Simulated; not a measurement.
CH4OSSi: structure from calculated spectroscopic constants

These gas-phase data were calculated for one isomer of CH4OSSi at PBE0-D3(BJ)/pcseg-1 (harmonic, unscaled wavenumbers; equilibrium rotational constants with average atomic masses):

```
rotational constants            : 10.64, 2.692, 2.178 GHz
all wavenumbers above 1500 cm⁻¹ : 3184, 3174, 3070, 2318
```

Candidates:

(1) `CO[SiH]=S`, a singlet
(2) `C[Si](O)=S`, a singlet

Problem. Which structure fits?

Solution. Candidate (1). No mode falls between 3300 and 4000 cm⁻¹, where the O–H stretch of (2) would stand.

The same quantities for all candidates:

|  | rotational constants (GHz) | wavenumbers above 1500 cm⁻¹ | E above the lowest, PBE0-D3(BJ)/pcseg-1 (kcal/mol) |
| --- | --- | --- | --- |
| (1) | 10.64, 2.692, 2.178 | 3184, 3174, 3070, 2318 | 23.8 |
| (2) | 7.367, 3.283, 2.304 | 3849, 3207, 3172, 3075 | 0.0 |

Harmonic stretches to hydrogen usually lie a few per cent above observed fundamentals. Each candidate is one conformer. Programs: an electronic-structure code.

Run times: 4 timed runs behind this (inputs of 8 atoms) took 54 s to 2 min of wall time each, on 2 threads of Intel Xeon at 2.5 GHz (Skylake/Cascade Lake). The hosts were shared, so the times are rough. The program was a development build.
